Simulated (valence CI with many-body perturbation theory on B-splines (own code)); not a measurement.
**Hyperfine factors and g values of Es28+**

Calculated by valence CI with perturbative core correlation (CI+MBPT): three valence electrons over a frozen Dirac-Fock core [Xe] 4f14, radial functions for each j: 9 s, 9 p, 10 d, 8 f, 5 g, 3 h, 1 i, with the one-electron correlation potential Σ1, the two-electron term Σ2, the three-electron term Σ3, Breit, model QED; selected CI, second order for the rest (own B-spline code, finite nucleus).

No measured spectrum was set against this ion. As an estimate, large intervals hold to a few tenths of a per cent, small ones and those within an open d or f shell to about a per cent. Only levels of the ground parity were solved; by the run's estimate the other parity begins above the list, which can be wrong where configurations are misplaced.

A/g_I is the dipole constant over the nuclear g factor μ/I (μ in nuclear magnetons, uniformly magnetised nucleus), B/Q the quadrupole constant per barn. Both hold the static response of the core; the bare values leave it out. Large factors of s and p1/2 electrons are usually good to 5 to 10 %; those of open d and f shells near neutrality can be off by tens of per cent, and small factors of p3/2, d and f electrons come from cancelling terms and can be off by a factor of two or in sign, in half-filled shells by more. B is blank for J = 1/2, where it vanishes, and for nearly pure S terms. Energies count from the lowest level.

Levels are named by their leading jj configuration (3d3/2^4 stands for four electrons in 3d with j = 3/2), which in mixed levels can hold well under half, so a name can repeat and another be missing. Letters in brackets count levels of one name in rising energy.

```csv
Level,E (eV),g,A/g_I (MHz),A/g_I bare,B/Q (MHz/b),B/Q bare
(5d3/2^3) J=3/2,0.000,0.726,20700,19400,-14800,-13700
(5d3/2^2 5d5/2) J=5/2 [a],15.751,1.059,10200,10800,-8100,-7570
(5d3/2^2 5d5/2) J=3/2,17.178,1.182,7130,8580,-2430,-2200
(5d3/2^2 5d5/2) J=7/2,18.429,1.045,11200,11900,5530,4840
(5d3/2^2 5d5/2) J=9/2,18.519,1.040,11700,12300,15300,13600
(5d3/2^2 5d5/2) J=1/2,18.550,1.823,-14300,-9440,,
(5d3/2^2 5d5/2) J=5/2 [b],24.240,1.247,5190,7030,24000,21600
(5d3/2 5d5/2^2) J=7/2 [a],33.844,1.127,7650,8550,-2400,-2270
(5d3/2 5d5/2^2) J=9/2,35.125,1.139,8020,9130,3360,2770
(5d3/2 5d5/2^2) J=3/2 [a],36.143,1.119,9250,10400,-13900,-12600
(5d3/2 5d5/2^2) J=1/2,36.873,1.508,-7170,-4570,,
(5d3/2 5d5/2^2) J=5/2 [a],37.147,1.303,815,2520,17000,15400
(5d3/2 5d5/2^2) J=11/2,37.569,1.088,9590,10400,29700,27000
(5d3/2 5d5/2^2) J=5/2 [b],39.424,1.093,10300,11200,-6200,-5640
(5d3/2 5d5/2^2) J=7/2 [b],39.608,1.091,9900,10800,6380,5980
(5d3/2 5d5/2^2) J=3/2 [b],44.484,0.884,17700,17600,19300,17600
(5d5/2^3) J=9/2,53.147,1.168,6160,7270,1890,1760
(5d5/2^3) J=3/2,56.336,1.143,6710,7640,1150,1060
(5d5/2^3) J=5/2,58.989,1.172,6150,7300,1740,1620
```

The run behind this took 80 s (wall time) on one thread of Arm Neoverse V2. The host was shared with other jobs.
